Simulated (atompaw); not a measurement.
## Pt: PAW (atompaw) pseudisation with LDA (PW92), scalar-relativistic reference atom.

atompaw 4.2.0.5 input, output lines left out:

```
Pt 78
LDA-PW scalarrelativistic loggrid 2001 logderivrange -3 5 201
6 6 5 4 0 0
6 0 0
6 1 1
5 2 9
0 0 0
c
c
c
c
c
v
c
c
c
c
v
c
c
v
c
2
3.00 2.20 2.90 1.90
y
0.2
n
y
1.85
n
y
4.05
n
custom polynom vanderbiltortho sinc
bessel
2.00
3.00
3.00
3.00
3.00
1.90
```

All-electron outer shells of the reference configuration (LDA (PW92), scalar-relativistic, ld1.x):

```tsv
shell	level (eV)	outermost node (bohr)	outermost maximum (bohr)
4f	-72.50	–	0.38
5p	-58.32	0.53	0.98
5d	-8.30	0.57	1.26
6s	-7.42	1.14	2.32
6p	-2.02	1.36	3.38
```

Task: Does this generation succeed?

Result: No. atompaw 4.2.0.5 stopped with "atompaw: The overlap operator has at least one negative eigenvalue!": the overlap operator built from these waves and projectors is not positive definite.

Time and hardware: the atompaw run behind this lasted 24 s of wall time on one thread (processor not recorded).
